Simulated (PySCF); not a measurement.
InMe2(dmp), C7H18InN.
SMILES: `C[N]1(C)CC[CH2][In]<-1([CH3])[CH3]`

The closed-shell ground state was solved at several levels (PySCF, density fitting, gas phase). One conformer (not necessarily the lowest) at the PBE0-D3(BJ)/def2-SVP geometry, without solvent, vibrations or thermal averaging. Atoms past krypton carry effective core potentials; spin–orbit coupling is left out.

```csv
level,basis functions,total energy (Eh),HOMO (eV),LUMO (eV),gap (eV),dipole (D)
KT2/pcSseg-1 (def2-TZVP on In),276,-529.2969,-5.15,-0.30,4.85,3.12
PBE0/def2-SVPD,336,-521.8218,-6.22,0.04,6.26,3.19
```

**Question.** Estimate the row for PBE0/pcSseg-1 (def2-TZVP on In), a basis of 276 functions; the other rows only guide the guess.

**Answer.** Total energy -522.0072 Eh, HOMO -6.17 eV, LUMO 0.49 eV, gap 6.66 eV, dipole 3.21 D.

**Question.** Over all these levels, which gives the widest orbital gap and which the narrowest?

**Answer.** PBE0/pcSseg-1 (def2-TZVP on In) (global hybrid, 25 % exact exchange) has the widest, 6.66 eV, and KT2/pcSseg-1 (def2-TZVP on In) (GGA) the narrowest, 4.85 eV. The two share the basis. From the narrowest to the widest the HOMO moves by -1.02 eV and the LUMO by +0.79 eV.

**Question.** How far do the dipole and the HOMO energy spread over the levels?

**Answer.** The dipole runs from 3.12 to 3.21 D (mean 3.17 D) and the HOMO from -6.22 to -5.15 eV.

Wall-clock times with 27 atoms in the input: PBE0/pcSseg-1 In:def2-TZVP NMR shielding, 41 s; KT2/pcSseg-1 In:def2-TZVP NMR shielding, 43 s; TDDFT PBE0/def2-SVPD, 62 s. They ran on 2 threads of Intel Xeon 6975P-C. Each time covers all that its run computed. The hosts were shared with other jobs.
